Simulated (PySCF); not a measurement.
A calculated (UHF, PySCF 2.14, x2c-QZVPPall, the spin-free X2C one-electron Hamiltonian (Gaussian nucleus)) atom or ion has these occupied shells.

```
shell  electrons  orbital energy (eV)  rms radius, mean of both spins (bohr)
 1s α          1             -98996.8                                 0.0169
 1s β          1             -98996.7                                 0.0169
 2s α          1             -18216.8                                 0.0683
 2s β          1             -18216.8                                 0.0683
 2p α          3             -15546.5                                 0.0635
 2p β          3             -15546.4                                 0.0635
 3s α          1              -4569.4                                  0.174
 3s β          1              -4569.3                                  0.174
 3p α          3              -3800.0                                  0.178
 3p β          3              -3799.8                                  0.178
 3d α          5              -3016.3                                  0.163
 3d β          5              -3016.2                                  0.163
 4s α          1              -1155.7                                  0.379
 4s β          1              -1155.4                                  0.379
 4p α          3              -898.39                                  0.404
 4p β          3              -898.03                                  0.404
 4d α          5              -600.04                                  0.427
 4d β          5              -599.87                                  0.427
 4f α          7              -278.09                                  0.442
 4f β          7              -277.96                                  0.442
 5s α          1              -260.54                                  0.820
 5s β          1              -259.70                                  0.820
 5p α          3              -182.30                                  0.924
 5p β          3              -181.51                                  0.924
 5d α          5              -88.265                                   1.14
 5d β          5              -87.531                                   1.14
 6s α          1              -60.378                                   1.91
 6s β          1              -52.494                                   1.91
 6p α          3              -40.719                                   2.28
```

Question: Name the element and its charge.

Answer: Rn³⁺ (radon, charge +3), in [Xe] 4f14 5d10 6s2 6p3, high-spin 4S determinant.
